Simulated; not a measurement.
U3+, 89 electrons, occupied as [Hg] 5f4 6p5 (not the ground configuration). Method: non-relativistic Kohn-Sham, LDA (Slater exchange, Perdew-Wang correlation), spin-polarised, spherical densities, point nucleus; open shells are filled with parallel spins first (spin-orbit coupling, left out, can overturn this in heavy ions); relativity is left out, which matters for an element this heavy; computed with a radial shooting solver on a logarithmic mesh with Libxc functionals.

Normalised radial functions P(r) = r R(r), r in bohr:

r          6s down  5f down
0.0008595   0.0253   0.0000
0.001165    0.0334   0.0000
0.001579    0.0435   0.0000
0.002139    0.0558   0.0000
0.0029      0.0702   0.0000
0.00393     0.0856   0.0000
0.005326    0.1000   0.0000
0.007218    0.1093   0.0000
0.009782    0.1071   0.0001
0.01326     0.0849   0.0003
0.01797     0.0350   0.0009
0.02435    -0.0426   0.0026
0.033      -0.1290   0.0074
0.04473    -0.1775   0.0195
0.06062    -0.1266   0.0476
0.08281     0.0473   0.1077
0.1122      0.2254   0.2094
0.1521      0.1992   0.3445
0.2061     -0.0987   0.4529
0.2794     -0.3469   0.4234
0.3786     -0.1297   0.1667
0.5131      0.3757  -0.2766
0.6954      0.4494  -0.7118
0.9425     -0.1548  -0.9220
1.277      -0.8024  -0.8529
1.731      -0.8932  -0.6173
2.346      -0.5386  -0.3551
3.18       -0.1842  -0.1544
4.309      -0.0322  -0.0454
5.84       -0.0024  -0.0077
7.915      -0.0001  -0.0006

6s down: eigenvalue -55.292 eV, 5 radial nodes at r = 0.0208, 0.0771, 0.189, 0.410, 0.886 bohr, <r> = 1.69 bohr, 90 % of the charge inside 2.40 bohr. 5f down (empty): eigenvalue -28.350 eV, 1 radial node at r = 0.429 bohr, <r> = 1.32 bohr, 90 % of the charge inside 2.11 bohr.

Time and hardware: the calculation behind this needed 0.25 s on one thread (processor not recorded).
